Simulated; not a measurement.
## Molecular dynamics of C3H8AlClSi

Input:

```yaml
crystal:
  periodic: [false, false, false]
  atoms:
    - { symbol: C, position_ang: [-0.229113, -1.705137, 0.67373] }
    - { symbol: Si, position_ang: [-0.02593, -0.122478, -0.343178] }
    - { symbol: C, position_ang: [1.789251, 0.08848, -0.835318] }
    - { symbol: Al, position_ang: [-1.87435, 0.96927, -0.968073] }
    - { symbol: C, position_ang: [-0.768706, 1.450962, 0.527281] }
    - { symbol: Cl, position_ang: [-1.276282, 1.494865, 2.322671] }
    - { symbol: H, position_ang: [-0.159802, -2.610078, 0.045763] }
    - { symbol: H, position_ang: [0.555958, -1.773384, 1.446541] }
    - { symbol: H, position_ang: [-1.203324, -1.726359, 1.190779] }
    - { symbol: H, position_ang: [2.445034, 0.034973, 0.051162] }
    - { symbol: H, position_ang: [1.968368, 1.060255, -1.325719] }
    - { symbol: H, position_ang: [2.109217, -0.703161, -1.535003] }
    - { symbol: H, position_ang: [-3.23612, 1.18028, -1.599534] }
    - { symbol: H, position_ang: [-0.107302, 2.332413, 0.377698] }
magnetization:
  spin_polarized: true
basis:
  gaussian: { orbitals: STO-3G }
hamiltonian:
  xc: pbe
  dispersion: d4
md:
  timestep: 3.0
  n_steps: 40
  ensemble: nvt_langevin
  temperature: 1500.0
  initial_velocities: maxwell_boltzmann
  seed: 496916
  friction: 0.005
```

Run as:

```bash
$ dft run input.yaml --threads 1 --pin off --max-ram 2048MiB --backend cpu --events-out ev --progress --plain --runs-dir out
```

It starts from a relaxed structure.

Output, in part (warnings, step lines):

```
md step     0: t =     0.00 fs  T =  1392.9 K  F+E_penalty+E_count = -29874.49585783 eV  E_kin = 2.520570 eV  (25 SCF iters)
[... lines left out ...]
Error: SIGTERM received: run cancelled behind 1267 evaluations of the mean field
```

The steps, from the saved trajectory:

```csv
time (fs),T (K),potential energy less start (eV)
0,1393,0.000
3,1218,1.492
6,961,4.447
9,1161,3.752
12,3219,4.737
15,46384,22.612
18,162388,17.875
21,157611,15.409
24,237609,39.599
27,540785,29.827
30,549897,31.345
33,532057,35.868
36,517796,38.585
39,500846,41.095
42,484643,42.128
45,470983,43.361
48,456027,43.089
51,444621,42.472
54,432270,42.573
57,419611,43.357
60,406885,43.572
63,393885,42.215
66,384923,43.158
69,372081,44.431
72,362324,45.539
75,350082,45.583
78,338700,45.580
81,327780,45.435
84,318308,45.230
87,309113,45.287
90,299097,45.331
93,289694,45.414
```

The run was cut off at its time limit. The temperature shot up to 550000 K, far beyond the bath's, so the integration failed: the time step of 3 fs is too long for the fastest motions that this run met, and the later frames carry no physical meaning.

Parted: C1–Si2 1.89 → 9.63 Å, C1–H7 1.10 → 155.31 Å, C1–H8 1.10 → 14.87 Å, C1–H9 1.10 → 41.40 Å, Si2–C3 1.89 → 14.82 Å, C3–H10 1.10 → 69.59 Å. It ends as C + C + CHAlClSi + H + H + H + H + H + H + H. Pairs count as bonded within 1.25 times the sum of covalent radii (0.12 Å more for H–H).

Last frame:

```xyz
14
Properties=species:S:1:pos:R:3
C 8.706 1.911 3.757
Si 0.093 -0.666 0.290
C -0.790 -13.792 7.115
Al -1.935 0.213 -0.852
C -0.991 0.419 0.976
Cl -1.837 1.241 2.269
H -98.017 -80.315 -73.510
H -3.618 4.808 11.559
H -27.946 -8.121 20.185
H 49.744 34.004 5.006
H -7.174 167.877 -117.481
H -3.260 -21.061 5.977
H -3.231 0.936 -1.116
H 17.517 30.856 -23.895
```

The run took 14 min on 1 thread of Arm Neoverse V2 (shared host), peak memory 0.14 GiB.
